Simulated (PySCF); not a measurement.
Radial density of Po²⁺ (polonium, charge +2)

TPSS, [Xe] 4f14 5d10 6s2 6p2, high-spin 3P determinant. Computed with PySCF 2.14 in cc-pVTZ-PP with ECP60MDF (5s4p3d1f, 39 functions), with scalar relativity through the core potential. This is the valence pseudo-density: the core potential removes the inner electrons and smooths the orbitals near the nucleus.

| r (bohr) | 4πr²ρ (e/bohr) | 4πr²(ρα − ρβ) |
| --- | --- | --- |
| 0.00563 | 2.621e-05 | 0.0000 |
| 0.00948 | 6.699e-05 | 0.0000 |
| 0.0159 | 0.0001468 | 0.0000 |
| 0.0268 | 0.0002471 | 0.0000 |
| 0.0451 | 0.0003395 | 0.0000 |
| 0.0758 | 0.0004313 | 0.0000 |
| 0.128 | 0.001786 | 0.0000 |
| 0.215 | 0.02306 | 0.0004 |
| 0.361 | 0.6742 | 0.0113 |
| 0.607 | 12.49 | 0.1836 |
| 1.02 | 20.36 | -0.0318 |
| 1.72 | 5.793 | 0.8330 |
| 2.89 | 1.193 | 0.7392 |
| 4.86 | 0.04376 | 0.0388 |
| 8.17 | 0.0009765 | 0.0010 |

Energies and moments cover only the electrons outside the core potential. Spin-orbit coupling is strong in this species (close to jj coupling), so the high-spin LS determinant is a model state, not a physical level.

Task: Where is the radial spin density 4πr²(ρα − ρβ) most negative, and why is it negative at all?

Result: Around r = 1.02 bohr, down to -0.0318 e/bohr: exchange with the open shell polarises the paired shells in an unrestricted calculation.

Run time: the PySCF run behind this needed 1.4 s (wall time) on one thread of Arm Neoverse V1. The host was shared with other jobs. Work shared with other runs, such as the integrals, isn't counted.
